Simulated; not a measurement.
Species: the berkelium ion Bk81+. Configuration: [Ne] 3s2 3p4. Method: Dirac Kohn-Sham, BP86, spin-unpolarised, spherical densities, finite nucleus; open shells are shared between the two j in proportion to 2j + 1; Fermi nuclear charge, rms radius 5.82 fm (estimated from 0.836 A^(1/3) + 0.57 fm); computed with a radial shooting solver on a logarithmic mesh with Libxc functionals.

Radial electron density D(r) = 4 pi r^2 rho(r):

| r (bohr) | D(r) (e/bohr) |
|---|---|
| 0.001362 | 44.14 |
| 0.001511 | 49.71 |
| 0.001676 | 55.81 |
| 0.001875 | 62.95 |
| 0.002081 | 70.10 |
| 0.002327 | 78.32 |
| 0.002582 | 86.36 |
| 0.002865 | 94.71 |
| 0.003205 | 103.9 |
| 0.003556 | 112.4 |
| 0.003977 | 121.4 |
| 0.004413 | 129.3 |
| 0.004897 | 136.5 |
| 0.005477 | 143.2 |
| 0.006078 | 148.0 |
| 0.006798 | 151.6 |
| 0.007543 | 153.1 |
| 0.00837 | 152.9 |
| 0.009362 | 150.7 |
| 0.01039 | 147.1 |
| 0.01162 | 142.2 |
| 0.01289 | 137.2 |
| 0.01431 | 132.6 |
| 0.016 | 129.2 |
| 0.01775 | 128.3 |
| 0.0197 | 130.1 |
| 0.02204 | 135.4 |
| 0.02445 | 142.9 |
| 0.02735 | 152.6 |
| 0.03035 | 161.2 |
| 0.03367 | 167.4 |
| 0.03766 | 168.8 |
| 0.04179 | 163.9 |
| 0.04674 | 151.1 |
| 0.05186 | 133.6 |
| 0.05755 | 113.0 |
| 0.06437 | 91.22 |
| 0.07142 | 74.88 |
| 0.07989 | 63.96 |
| 0.08864 | 60.20 |
| 0.09836 | 60.63 |
| 0.11 | 62.08 |
| 0.1221 | 60.91 |
| 0.1365 | 54.83 |
| 0.1515 | 44.97 |
| 0.1681 | 33.04 |
| 0.188 | 20.71 |
| 0.2086 | 11.72 |
| 0.2334 | 5.412 |
| 0.259 | 2.249 |
| 0.2873 | 0.7892 |
| 0.3214 | 0.2077 |
| 0.3566 | 0.04864 |
| 0.3989 | 0.007919 |
| 0.4426 | 0.001134 |

D(r) has 3 maxima, at r = 0.00785, 0.0365, 0.112 bohr, and minima at 0.0175, 0.0915 bohr, inside which lie 2.15, 10.67 electrons.

Cost: the calculation behind this took 0.07 s of wall time on one thread (processor not recorded).
